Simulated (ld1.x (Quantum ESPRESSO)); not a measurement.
antimony: excitation energies, all-electron against RRKJ

antimony, norm-conserving RRKJ (Kleinman–Bylander form), made with ld1.x (Quantum ESPRESSO) 7.5 (LDA (PZ), scalar-relativistic). Core [Ar] 3d10, reference 4s2 4p6 4d10 5s2 5p3. Waves: 4s (bound): rc 0.80 bohr; 4d (bound): rc 1.35 bohr; 4p (bound): rc 1.00 bohr. Local part: the p channel. Core correction: Bessel-smoothed model core inside 0.50 bohr. rho0 = 0.02.

Occupied shells without a wave of their own: 5p, 5s. They enter only through the test configuration that unscreens the potential, and ld1.x also counts them in the model core charge.

Energies are relative to the spin-unpolarised reference configuration 4s2 4p6 4d10 5s2 5p3; without spin polarisation the order of configurations can differ from experiment. Spin-polarised rows fill each open shell by Hund’s rule, majority spin first.

ld1.x takes every shell without a wave as core, so the model core holds the 5p, 5s electrons as well and exchange and correlation see them twice. This cancels in the reference configuration, but the file is broken for other ones, and its errors say nothing about a proper core correction.

```csv
valence configuration,charge,ΔE all-electron (eV),error AE − PS (meV)
4s2 4p6 4d10 5s2 5p2,+1,8.521,-239
4s2 4p6 4d10 5s2 5p1,+2,24.774,-797
4s2 4p6 4d10 5s2 5p0,+3,49.559,-1754
4s2 4p6 4d10 5s1 5p4,0,8.209,-33
4s1 4p6 4d10 5s2 5p3,+1,157.119,-123
4s2 4p6 4d10 5s1 5p3,+1,17.339,-230
4s2 4p6 4d10 5s1 5p0,+4,94.375,-2961
4s2 4p6 4d10 5s2 5p3 (spin-polarised),0,-1.092,-342
4s2 4p6 4d10 5s2 5p2 (spin-polarised),+1,7.930,-442
```

Levels in the configuration 4s2 4p6 4d10 5s2 5p0:

```
level  all-electron (eV)  pseudo (eV)
   4s           -178.110     -178.714
   4p           -131.187     -131.781
   4d            -62.943      -63.514
   5s            -39.398      -40.403
```

The run behind this took 2.3 s (wall time) on one thread (processor not recorded).
